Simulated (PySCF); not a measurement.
A PySCF script (with the pyscf-properties extension) for the NMR shieldings of `InChI=1S/CH9AsSSi2/c1-5(2)3-4/h5H,2H2,1,4H3/t5-/m0/s1`, on a GFN2-xTB geometry:

```python
import basis_set_exchange as bse
import numpy as np
from pyscf import gto, dft
from pyscf.prop import nmr

atoms = """
C    -1.547525   -1.335154    0.524826
Si   -0.868184    0.272515   -0.241995
As   -0.415809    1.764985    1.502082
S     0.903477   -0.223993   -1.415030
Si    2.458461   -0.304301    0.038791
H    -2.498804   -1.146169    1.016319
H    -1.702937   -2.106003   -0.223356
H    -0.861614   -1.731711    1.271782
H    -1.763746    0.714600   -1.318312
H    -1.862940    2.152334    1.564462
H    -0.159958    2.898073    0.557001
H     3.623449   -0.707031   -0.727309
H     2.095821   -1.275221    1.070910
H     2.599630    1.026602    0.637688
"""
names = dict.fromkeys(["C", "Si", "As", "S", "H"], "pcSseg-1")
basis = {el: gto.basis.parse(bse.get_basis(n, elements=[el], fmt="nwchem")) for el, n in names.items()}
mol = gto.M(atom=atoms, basis=basis, charge=0, verbose=0)
mf = dft.RKS(mol, xc="PBE0")
mf.grids.level = 2
mf.grids.alignment = dft.numint.BLKSIZE   # the property module wants whole blocks of grid points
mf.conv_tol = 1e-9
mf.kernel()

calc = nmr.RKS(mf)   # GIAO
C = mf.mo_coeff
Co = C[:, mf.mo_occ > 0]
resp = mf.gen_response(singlet=True, hermi=2)
def vind(x):   # induced exchange potential for any number of trial vectors
    d = np.einsum("pi,xij,qj->xpq", C, 2 * x.reshape(-1, C.shape[1], Co.shape[1]), Co, optimize=True)
    return np.einsum("xpq,pi,qj->xij", resp(d - d.transpose(0, 2, 1)), C, Co, optimize=True).ravel()
mo1, _ = nmr.rhf.solve_mo1(calc, with_cphf=vind)
sigma = calc.kernel(mo1)
for i, s in enumerate(sigma):   # ppm
    print("%2d %-2s %9.2f" % (i, mol.atom_pure_symbol(i), np.trace(s) / 3))
```

**Question.** What are the results?

**Answer.** 
```
 0 C     182.32
 1 Si    342.71
 2 As   1981.24
 3 S     792.95
 4 Si    412.96
 5 H      31.44
 6 H      31.06
 7 H      30.88
 8 H      26.00
 9 H      29.94
10 H      29.79
11 H      27.12
12 H      26.98
13 H      26.94
```

These numbers come from an equivalent density-fitted implementation of the same equations, which agrees with the script to about 0.01 ppm for H and up to a few tenths of a ppm for heavy atoms, so last digits may differ.

Relativistic effects, spin–orbit coupling among them, are left out; they matter for As and for the light atoms bonded to it.

Size and cost of the density-fitted run: 175 basis functions, 27 s wall time on 1 thread of an Arm Neoverse V1, shared host; peak memory 0.76 GiB.
